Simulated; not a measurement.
Reactions of H$_{4}$OSi$_{2}$ (`[SiH]O[SiH3]`).

Computed with an electronic-structure code on PBE0-D4/def2-TZVP structures; ΔE is electronic, products minus reactants. CCSD(T)/CBS adds triple-zeta CCSD(T) − MP2 to the extrapolated MP2 energy (def2 sets, frozen cores). This one scheme is used for every species. DFT in def2-TZVPP. def2 core potentials past Kr. For Ge, Sn outer-core shells are correlated without core-valence functions, which leaves a few kJ/mol of doubt a bond. Scalar relativity is left out up to krypton. Each species was taken in one conformer, which may not be the lowest.

```json
{"reaction": "`[SiH]O[SiH3]` + `C[SiH](O)F` → `O[SiH](F)C[SiH3]` + `O[SiH]`", "CCSD(T)/CBS(def2) (kJ/mol)": "91"}
{"reaction": "`[SiH]O[SiH3]` + HCl → `[SiH]Cl` + `O[SiH3]`", "CCSD(T)/CBS(def2) (kJ/mol)": "?"}
{"reaction": "`[SiH]O[SiH3]` + `[NH2][SnH]([OH])[F]` → `[NH2][SnH]([F])[O][SiH3]` + `O[SiH]`", "CCSD(T)/CBS(def2) (kJ/mol)": "?"}
{"reaction": "`[SiH]O[SiH3]` + `C=CF` → `C=C(F)[SiH3]` + `O[SiH]`", "CCSD(T)/CBS(def2) (kJ/mol)": "99"}
{"reaction": "`[SiH]O[SiH3]` + GeH₄ → `[SiH3][GeH3]` + `O[SiH]`", "CCSD(T)/CBS(def2) (kJ/mol)": "76"}
{"reaction": "`[SiH]O[SiH3]` + `C=C[Si](O)(O)O` → `C=C[Si](O)(O)O[SiH3]` + `O[SiH]`", "CCSD(T)/CBS(def2) (kJ/mol)": "-10"}
```

(1) Fill in the missing values. (An estimate is asked.)

Largest T1 diagnostic: 0.016, for `O[SiH]`.

## Answers

(1) Computed: `[SiH]O[SiH3]` + HCl → `[SiH]Cl` + `O[SiH3]`: +13.8 kJ/mol; `[SiH]O[SiH3]` + `[NH2][SnH]([OH])[F]` → `[NH2][SnH]([F])[O][SiH3]` + `O[SiH]`: -9.8 kJ/mol.

Wall times of runs on species here (2 to 15 atoms): PBE0-D4/def2-TZVPP single point (15 runs), 0.2 to 5.5 s each on 2 to 4 threads, plus one NVIDIA H100 GPU for one of the runs; PBE0-D4/def2-TZVP vibrational analysis (12 runs), 1.5 s to 3.7 min each on 2 to 4 threads. They ran on various AMD EPYC and Arm Neoverse processors (where recorded). Some hosts and some GPUs were shared, and the program was a development build.
